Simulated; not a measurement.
All-electron atom: Rn+ in [Xe] 4f14 5d9 6s2 6p6 (not the ground configuration).

All-electron calculation, scalar-relativistic Kohn-Sham, revPBE, spin-polarised, spherical densities, finite nucleus; open shells are filled with parallel spins first (spin-orbit coupling, left out, can overturn this in heavy ions); Fermi nuclear charge, rms radius 5.6915 fm. Program: a radial shooting solver on a logarithmic mesh with Libxc functionals.

Energy parts (hartree):
total: -23545.8841
kinetic: 26980.9773
electron-nucleus: -59009.8532
Hartree: 8902.2092
exchange-correlation: -419.2173

Orbitals (lengths in bohr, moments of r in powers of bohr):
orbital	occ.	eigenvalue (hartree)	<r^2>	<1/r>
1s up	1	-3622.405	0.0003153	109.2
1s down	1	-3622.405	0.0003153	109.2
2s up	1	-660.2194	0.004753	25.70
2s down	1	-660.2139	0.004753	25.70
2p up	3	-560.1549	0.004119	22.18
2p down	3	-560.1503	0.004119	22.18
3s up	1	-162.3908	0.03048	9.516
3s down	1	-162.3886	0.03048	9.516
3p up	3	-134.0803	0.03196	8.506
3p down	3	-134.0778	0.03196	8.506
3d up	5	-106.9014	0.02651	7.949
3d down	5	-106.8972	0.02651	7.949
4s up	1	-39.17660	0.1435	4.123
4s down	1	-39.17150	0.1435	4.123
4p up	3	-29.90194	0.1653	3.680
4p down	3	-29.89726	0.1653	3.680
4d up	5	-19.69524	0.1831	3.318
4d down	5	-19.68976	0.1831	3.318
4f up	7	-8.57062	0.1960	2.952
4f down	7	-8.56412	0.1958	2.953
5s up	1	-7.99219	0.6580	1.794
5s down	1	-7.96443	0.6572	1.796
5p up	3	-5.27206	0.8426	1.551
5p down	3	-5.24002	0.8422	1.552
5d up	5	-2.24040	1.278	1.241
5d down	4	-2.20805	1.283	1.240
6s up	1	-1.21184	3.598	0.7250
6s down	1	-1.20095	3.629	0.7208
6p up	3	-0.63332	5.784	0.5644
6p down	3	-0.62898	5.834	0.5613

The highest occupied level is 6p down at -17.115 eV. The electron density at the nucleus is 4.097e+06 e/bohr^3 (large components only). Spin moment in Bohr magnetons: 1. The spin density at the nucleus is -0.32 e/bohr^3 (1s -0.21, 2s -2.14, 3s 0.11, 4s 2.36, 5s -10.23, 6s 9.78). Summed over all electrons, <r^2> = 66.38 bohr^2, which gives a Langevin (diamagnetic) susceptibility term of -52.6 x 10^-6 cm^3/mol.

The calculation behind this needed 0.33 s (wall time) on one thread (processor not recorded).
